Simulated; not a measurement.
Species: Hs. Configuration: [Rn] 5f14 6d6 7s1 7p1 (not the ground configuration). All-electron calculation, Dirac Kohn-Sham, PBE, spin-unpolarised, spherical densities, point nucleus; open shells are shared between the two j in proportion to 2j + 1. Program: a radial shooting solver on a logarithmic mesh with Libxc functionals.

Normalised radial functions P(r) = r R(r) (large component), r in bohr:

r,6p3/2,7s1/2,6d3/2
0.001497,0.0051,0.0520,0.0001
0.002095,0.0092,0.0578,0.0003
0.002908,0.0160,0.0611,0.0006
0.00407,0.0278,0.0599,0.0013
0.005695,0.0469,0.0510,0.0027
0.007905,0.0753,0.0317,0.0056
0.01106,0.1158,-0.0007,0.0118
0.01548,0.1633,-0.0422,0.0244
0.02149,0.2004,-0.0781,0.0472
0.03007,0.1943,-0.0844,0.0860
0.04208,0.0995,-0.0341,0.1387
0.05841,-0.0850,0.0603,0.1824
0.08174,-0.2603,0.1218,0.1670
0.1144,-0.2039,0.0417,0.0344
0.1588,0.1380,-0.1263,-0.1694
0.2222,0.3820,-0.1293,-0.2468
0.3109,0.0316,0.1223,-0.0070
0.4316,-0.5047,0.2124,0.3279
0.604,-0.3027,-0.1128,0.2900
0.8452,0.5525,-0.3497,-0.2016
1.183,1.0229,-0.0426,-0.6805
1.642,0.7876,0.4740,-0.7950
2.297,0.3359,0.7076,-0.6032
3.215,0.0791,0.5497,-0.3269
4.463,0.0096,0.2669,-0.1286
6.245,0.0004,0.0760,-0.0327
8.739,0.0000,0.0113,-0.0048
12.13,0.0000,0.0008,-0.0003
16.98,0.0000,0.0000,0.0000

6p3/2: eigenvalue -42.845 eV, 4 radial nodes at r = 0.0509, 0.142, 0.316, 0.686 bohr, <r> = 1.36 bohr, 90 % of the charge inside 1.96 bohr. 7s1/2: eigenvalue -9.300 eV, 6 radial nodes at r = 0.0110, 0.0478, 0.124, 0.269, 0.551, 1.22 bohr, <r> = 2.71 bohr, 90 % of the charge inside 3.97 bohr. 6d3/2: eigenvalue -8.219 eV, 3 radial nodes at r = 0.121, 0.313, 0.750 bohr, <r> = 1.95 bohr, 90 % of the charge inside 2.99 bohr.

Time and hardware: the run behind this took 0.16 s on one thread (processor not recorded).
